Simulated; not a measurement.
Intended: C$_{2}$H$_{2}$F (SMILES C=[C]F), doublet, geometry from GFN2-xTB, WB97X/6-31G**.

The input:
Input:
```yaml
crystal:
  periodic: [false, false, false]
  atoms:
    - {symbol: C, position_ang: [0.01269615, 0.41171885, -0.01137087]}
    - {symbol: C, position_ang: [1.19873388, -0.11100266, -0.02785296]}
    - {symbol: F, position_ang: [-1.19104254, -0.12604551, 0.03401395]}
    - {symbol: H, position_ang: [1.37985501, -1.18518672, -0.00369633]}
    - {symbol: H, position_ang: [2.07094770, 0.51529918, -0.06708620]}
basis:
  gaussian:
  orbitals: 6-31G__.json
hamiltonian:
  xc: {name: wB97X}
magnetization: {spin_polarized: true, initial_magnetization: 1}
```
The basis file holds 6-31G** in the JSON format of the Basis Set Exchange.

What the program printed (banner, timings and long lists left out):

```
Error: YAML parse error: error: line 10 column 11: `gaussian:` is empty; name the basis at `orbitals`, or remove the key
  --> <input>:10:11
   |
 8 |     - {symbol: H, position_ang: [2.07094770, 0.51529918, -0.06708620]}
 9 | basis:
10 |   gaussian:
   |           ^ `gaussian:` is empty; name the basis at `orbitals`, or remove the key
11 |   orbitals: 6-31G__.json
12 | hamiltonian:
   |
```

Problem. Why isn't this the intended calculation, and what should change?

Solution. The block under gaussian lost its indent. The program stops before any SCF cycle: `Error: YAML parse error: error: line 10 column 11: 'gaussian:' is empty; name the basis at 'orbitals', or remove the key`. Mend: indent orbitals under gaussian.
Input:
```diff
   gaussian:
-  orbitals: 6-31G__.json
+    orbitals: 6-31G__.json
 hamiltonian:
```
The mended run converges to -177.08866 Eh.
